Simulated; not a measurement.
Computed with an electronic-structure code on PBE0-D4/def2-TZVP structures; ΔE is electronic, products minus reactants. CCSD(T)/CBS is the MP2 limit (def2-TZVPP, def2-QZVPP) plus CCSD(T) − MP2 in def2-TZVPP, frozen cores. This one scheme is used for every species. Functionals use def2-TZVPP. B3LYP here is the variant with VWN-RPA as its local correlation; programs differ in this. Each species was taken in one conformer, which may not be the lowest.

Reaction (ligand exchange at a B–Cl bond): `COB(Cl)OC` + NH₃ → `COB(N)OC` + HCl

```csv
level,ΔE (kJ/mol),difference from CCSD(T)/CBS
PBE-D4,2.0,3.1
revPBE-D4,3.1,4.2
B3LYP-D4,-2.9,-1.8
r2SCANh-D4,-0.9,0.2
BLYP,-0.3,0.8
B3LYP,-3.6,-2.5
BHLYP,-7.2,-6.1
MP2/def2-SVP,0.4,1.5
CCSD/def2-TZVPP,-4.6,-3.5
HF/def2-QZVPP,-7.7,-6.6
CCSD(T)/CBS,-1.1,0
```

Largest T1 diagnostic among the species: 0.012.

In def2-TZVPP, CCSD(T) changes the Hartree–Fock value by +5.3 kJ/mol (the triples alone add +2.5 kJ/mol) and MP2 changes it by +9.3 kJ/mol. From PBE to PBE0 (25 % exact exchange), in def2-TZVPP and without D4, ΔE moves by −3.3 kJ/mol. Leaving LDA and LC-ωPBE aside and taking each functional with its dispersion term where it has one, the values, not all of them listed here, spread over 10.3 kJ/mol, from CAM-B3LYP-D4 to revPBE-D4. LDA lies −10.7 kJ/mol from PBE without D4.

CCSD(T)/CBS has its own doubt, a few kJ/mol and more with outer-core shells, so smaller differences from it don't rank the levels.

Wall times of runs on species here (2 to 14 atoms): revPBE-D4/def2-TZVPP single point (4 runs), 0.2 to 2.5 s each; CCSD(T)/def2-TZVPP single point (4 runs), 0.25 s to 6 min each. They ran on 2 to 8 threads of various AMD EPYC and Arm Neoverse processors (where recorded). Some hosts were shared, so the times are rough. The program was a development build.
